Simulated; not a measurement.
The numbers below are computed, except where a source is named.
Question: Numerical settings for the lawrencium ion Lr+, [Rn] 5f14 7s2. Code: a radial shooting solver on a logarithmic mesh with Libxc functionals. Model: scalar-relativistic Kohn-Sham, r2SCAN, spin-polarised, spherical densities, finite nucleus; meta-GGA in the generalised Kohn-Sham scheme; Fermi nuclear charge, rms radius 5.95 fm (estimated from 0.836 A^(1/3) + 0.57 fm). The defaults (mesh step 0.008 in ln r, mesh end at 40 bohr or more with all orbitals vanishing there, Anderson mixing 0.5 over 9 steps, residual threshold near 1e-9 with the energy settled to 1e-9 hartree or 1e-11 of itself, here a cap of 76 iterations) give E = -37496.426 hartree and 7s at -11.528 eV in 13 iterations. Run on one thread of a shared host, so times are rough (Arm Neoverse N1): 0.45 s of CPU time, 0.45 s wall, 13 iterations on 2398 mesh points. One setting is changed at a time: mesh step in ln r 0.005; mesh step in ln r 0.05; mesh step in ln r 0.2; mesh end (bohr) 1; mesh end (bohr) 8; residual threshold 0.1; residual threshold 1e-13; mixing 1.5; linear mixing, mixing 0.05; linear mixing, mixing 0.5; mixing history 3; iteration cap 8. Which runs fail to converge, and which converge to a wrong energy?

Answer: Not converged within the cap: mesh step in ln r 0.2; linear mixing, mixing 0.05; iteration cap 8. Settled on a wrong energy, with an occupied level pushed above zero by the early mesh end: mesh end (bohr) 1 (+444 hartree). Apart from these: settings that end as converged yet miss the energy by more than 1 mhartree: mesh step in ln r 0.05 (+0.00361 hartree); mesh end (bohr) 8 (+0.00184 hartree).
